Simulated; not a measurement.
Reaction (formal exchange of groups at the Si–C bond): `C#C[SiH2]CCl` + `C[NH][GeH3]` → `ClC[SiH2][GeH3]` + `C#CNC`

Calculated with an electronic-structure code (gas phase, PBE0-D4/def2-TZVP geometries, no zero-point term in ΔE). CBS: MP2 limit from def2 TZ/QZ plus the TZ coupled-cluster correction, frozen cores. Functionals use def2-TZVPP. For Ge outer-core shells are correlated without core-valence functions, which leaves a few kJ/mol of doubt a bond. Scalar relativity is left out up to krypton. One conformer a species, not always the lowest.

`C#C[SiH2]CCl`:

```xyz
10

C    -0.008    1.691   -1.981
C    -0.266    0.779   -1.236
Si   -0.653   -0.590   -0.100
C     0.462   -0.496    1.413
Cl    2.166   -0.730    0.943
H     0.223    2.496   -2.641
H    -2.065   -0.464    0.347
H    -0.451   -1.886   -0.787
H     0.384    0.473    1.906
H     0.208   -1.273    2.135
```

`C[NH][GeH3]`:

Z-matrix (Å, degrees):
```
C
N 1 1.450
H 1 1.100 2 114.8
H 1 1.094 2 110.2 3 121.9
H 1 1.094 2 109.5 3 -120.8
Ge 2 1.838 1 118.0 3 67.0
H 2 1.010 1 111.6 3 -66.0
H 6 1.549 2 113.3 1 -56.3
H 6 1.536 2 107.2 1 -177.3
H 6 1.537 2 107.0 1 63.0
```

`ClC[SiH2][GeH3]`:

Z-matrix (Å, degrees):
```
C
Si 1 1.890
Cl 1 1.786 2 109.6
H 1 1.090 2 111.9 3 119.1
H 1 1.090 2 111.8 3 -119.0
Ge 2 2.378 1 110.3 3 56.7
H 2 1.491 1 107.9 3 177.2
H 2 1.486 1 108.8 3 -65.0
H 6 1.535 2 111.5 1 -73.4
H 6 1.539 2 109.8 1 47.2
H 6 1.539 2 110.0 1 166.1
```

`C#CNC`:

Cartesian coordinates in Å:
```
C 1.754 0.155 1.324
C 0.672 0.303 0.818
N -0.545 0.417 0.274
C -0.855 -0.400 -0.887
H 2.702 0.028 1.785
H -0.887 1.365 0.223
H -1.909 -0.274 -1.135
H -0.684 -1.447 -0.638
H -0.247 -0.147 -1.764
```

```tsv
level	ΔE (kJ/mol)
r2SCAN-D4	47.8
ωB97M-V	57.0
```

Q: What does CCSD(T)/CBS give? (Best estimate.)

A: Computed: +66.4 kJ/mol. The listed levels differ from it by -18.6, -9.4 kJ/mol.

Largest T1 diagnostic among the species: 0.012.

From PBE to PBE0 (25 % exact exchange), in def2-TZVPP and without D4, ΔE moves by +4.6 kJ/mol.

CCSD(T)/CBS has its own doubt, a few kJ/mol and more with outer-core shells, so smaller differences from it don't rank the levels.

Wall times of runs on species here (9 to 11 atoms): PBE0-D4/def2-TZVPP single point (4 runs), 2.1 to 4.4 s each on 2 to 4 threads; r2SCAN-D4/def2-TZVPP single point (4 runs), 3.3 to 7 s each on 2 to 4 threads; B97M-V/def2-TZVPP single point (2 runs), 6 to 14 s each on 2 threads; PBE0-D4/def2-TZVP relaxation (4 runs), 15 to 31 s each on 2 to 4 threads; CCSD(T)/def2-TZVPP single point (4 runs), 27 s to 3.8 min each on 2 to 4 threads; PBE0-D4/def2-TZVP vibrational analysis (2 runs), 85 s to 2.8 min each on 2 threads. They ran on AMD EPYC 7R13 or Arm Neoverse V1 (where recorded). Some hosts were shared with other jobs. The program was a development build.
